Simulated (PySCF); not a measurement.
**NMR problem set**

[PySCF 2.14.0 with density-fitted response routines: shieldings: GIAO PBE0/pcSseg-1; coordinates at the GFN2-xTB level; no relativistic terms; equivalent nuclei averaged; gas phase; one computed conformer]

Chemical shifts δ = σref − σ; ¹H (σref 31.72), ¹³C (σref 186.93) against TMS, all at this level. Splittings of carbon signals by F and P are missing where no couplings were computed. Where no couplings were computed, multiplicities follow the n + 1 count of equivalent neighbours, and m marks all less simple cases (inequivalent or close neighbours, rings, F or P nearby). Acid and N–H amide carbonyl carbons lie up to 10 ppm further downfield in solution (hydrogen bonding). Shifts are as computed. Against solution values, carbons near 30 ppm lie about +3 ppm off and those near 130 ppm about +5 ppm. Of 1211 compounds with measured shifts, 218 miss one by over three times the rms of a fit or turn the order of signals round; such compounds aren't used in these exercises. OH and NH positions are gas-phase values without hydrogen bonding to other molecules.

**Question.** C6H11O2P. ¹H NMR (300 MHz, computed): δ 3.38 (m, 2H), 2.40 (m, 2H), 2.12 (m, 2H), 1.58 (m, 2H), 1.34 (m, 3H). ¹³C{¹H} NMR (computed): δ 215.5 (C), 39.3 (CH2), 35.8 (CH2), 19.1 (CH3). What is it?

**Answer.** `InChI=1S/C6H11O2P/c1-9(8)4-2-6(7)3-5-9/h2-5H2,1H3`. 4 carbon signals for 6 carbons: some carbons are equivalent by symmetry or fast rotation. Carbon types of the structure: 1 × C, 4 × CH2, 1 × CH3, which accounts for all hydrogens. δC 215.5: ketone carbonyl carbon; the double bond to the heteroatom, with no lone-pair donor beside it, deshields it most. δC 39.3: sp3 CH2 α to a carbonyl; the adjacent C=O deshields it moderately. δC 35.8: sp3 CH2 bonded to P. δC 19.1: methyl carbon bonded to P.

The data come from this structure; uniqueness wasn't tested.

**Question.** C6H12O2Si. ¹H NMR (400 MHz, computed): δ 6.65 (br s, 1H), 2.58 (m, 1H), 1.74 (m, 2H), 1.36 (d, 3H), 1.18 (m, 2H), 0.50 (s, 3H). ¹³C{¹H} NMR (computed): δ 186.4, 28.5, 28.4, 23.7, -1.9. Identify the compound.

**Answer.** `C[C@H]1C[Si@@](C)(C(=O)O)C1`. Rings plus π bonds: 2 (1 ring in the answer). 5 carbon signals for 6 carbons: some carbons are equivalent by symmetry or fast rotation. Carbon types of the structure: 1 × C, 1 × CH, 2 × CH2, 2 × CH3, leaving 1 H on heteroatoms. δC 186.4: carbonyl carbon. δC 28.5: sp3 CH in a ring; saturated and bonded to C and H only. δC -1.9: methyl carbon bonded to Si; an electropositive neighbour leaves it electron-rich and shielded. δH 1.36: hydrogen on a methyl carbon; far from electronegative atoms and π systems.

The shifts were computed for this structure.

Of two timed runs behind this (PBE0/pcSseg-1 NMR shielding; inputs of 20 to 21 atoms), the shorter took 43 s of wall time and the longer 54 s, on one thread of Arm Neoverse V1. The hosts were shared with other jobs.
